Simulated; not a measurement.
Results of a calculation; reference values are marked as such.
Dispersion coefficients C6 (hartree bohr^6) between ground-configuration atoms and ions, from the Casimir-Polder integral (3/pi) of alpha_A(iw) alpha_B(iw). Code: a radial shooting solver on a logarithmic mesh with Libxc functionals. Model: scalar-relativistic Kohn-Sham, LB94 model potential, spin-polarised, spherical densities, finite nucleus; open shells are filled with parallel spins first (spin-orbit coupling, left out, can overturn this in heavy ions); Fermi nuclear charge, rms radius of each element as measured or else 0.836 A^(1/3) + 0.57 fm. Response by self-consistent Sternheimer equations with the Hartree and adiabatic LDA kernel, the relativistic mass of each level held fixed and spin-orbit coupling left out. For heavy and open-shell atoms this level of theory can miss by tens of per cent.

C6,P,Tl+,Rh,Ge3+,Br+,Md+
P,205.6,,,,,
Tl+,158.8,134.7,,,,
Rh,256.5,199.8,325.4,,,
Ge3+,47.16,40.09,59.50,12.00,,
Br+,118.8,99.94,148.2,29.65,74.70,
Md+,234.7,187.7,298.7,56.04,138.6,276.5

Static polarisabilities (bohr^3): P ([Ne] 3s2 3p3) 27.58, Tl+ ([Hg]) 17.16, Rh ([Kr] 4d8 5s1) 39.89, Ge3+ ([Ar] 3d10 4s1) 5.144, Br+ ([Ar] 3d10 4s2 4p4) 12.18, Md+ ([Rn] 5f13 7s1) 34.44. The combination rule 2 Ca Cb / ((alpha_b/alpha_a) Ca + (alpha_a/alpha_b) Cb) gives 57.83 for Ge3+-Rh, against 59.50 from the integral.

Timing: 6 timed runs behind this needed 0.53 to 2.6 s of wall time each (median 1.2 s), on one thread (processor not recorded).
